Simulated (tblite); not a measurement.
C$_{6}$H$_{17}$N$_{2}$Si (SMILES CC[N][SiH2]N(CC)CC), doublet, geometry from GFN2-xTB; GFN1-xTB (tblite 0.6.0).

Input for tblite:
```
$ tblite run mol.xyz --method gfn1 --charge 0 --spin 1 --efield 0,0,0.1 --json tblite.json --no-restart

# file mol.xyz
26

C      3.79551833     1.05668559     0.47671549
C      2.97078760    -0.15137827     0.03574709
N      1.59815155     0.08325069     0.19528525
Si     0.33858793    -0.98820113    -0.10010172
N     -1.03089899    -0.03766488     0.39780868
C     -2.23672667    -0.68323723     0.80686329
C     -2.97449729    -1.39850284    -0.32855845
C     -1.06691147     1.36784790     0.14421686
C     -1.57214300     1.73780857    -1.25374648
H      4.85758375     0.85595104     0.35928471
H      3.58908112     1.28351768     1.51917645
H      3.53001657     1.92402829    -0.12204740
H      3.20503351    -0.39927559    -1.01337782
H      3.27684778    -1.03620774     0.61759152
H      0.27454706    -2.20184359     0.73253205
H      0.21461642    -1.45078354    -1.50171092
H     -1.97754326    -1.43307055     1.56276927
H     -2.90527168     0.05210016     1.26829047
H     -2.33533697    -2.16355096    -0.75877365
H     -3.25064475    -0.69851899    -1.11207984
H     -3.87740016    -1.86688826     0.05656805
H     -0.03807611     1.72244931     0.24362520
H     -1.69538410     1.85896820     0.89747116
H     -2.62256715     1.48074746    -1.36984618
H     -1.45966307     2.80726034    -1.41390673
H     -0.99300288     1.20548992    -2.00322696
```

The log (banner, timings and long lists left out):

```
xTB calculator
 | screened Coulomb repulsion
 | Coulomb electrostatics
 |  * isotropic Klopman-Ohno-Mataga-Nishimoto electrostatics
 |  * onsite third-order electrostatics
 | DFT-D3(BJ) dispersion correction
 | Interactions (1)
 | [1] electric field

halogen bonding energy    0.0000000000000E+00 Eh
repulsion energy          3.7394880208859E-01 Eh
dispersion energy        -1.1941700928028E-02 Eh
interaction energy        0.0000000000000E+00 Eh
number of electrons       5.5000000000000E+01 e
integral cutoff           2.8146159136829E+01 bohr

------------------------------------------------------------
  cycle        total energy    energy error   density error
------------------------------------------------------------
      1     -29.87039277685  -3.0232400E+01   3.6848257E-01
      2     -30.00480743056  -1.3441465E-01   2.2648318E-01
      3     -29.87000554005   1.3480189E-01   1.4967298E-01
      4     -30.06826794951  -1.9826241E-01   4.3512142E-02
      5     -30.09236198850  -2.4094039E-02   1.3909003E-02
      6     -30.09272703258  -3.6504408E-04   8.0277571E-03
      7     -30.09215734711   5.6968547E-04   5.6770124E-03
      8     -30.09192104341   2.3630371E-04   6.8034107E-03
      9     -30.09279440288  -8.7335948E-04   1.7056923E-03
     10     -30.09285236416  -5.7961274E-05   1.1580535E-04
     11     -30.09285188213   4.8202205E-07   1.7667015E-04
     12     -30.09285243135  -5.4921412E-07   6.8761618E-05
     13     -30.09285252517  -9.3820859E-08   1.0285483E-05
------------------------------------------------------------

electronic energy        -3.0454859626330E+01 Eh
total energy             -3.0092852525169E+01 Eh

Post processing:
 | Mayer-Wiberg bond orders

[Info] JSON dump of results written to 'tblite.json'
```
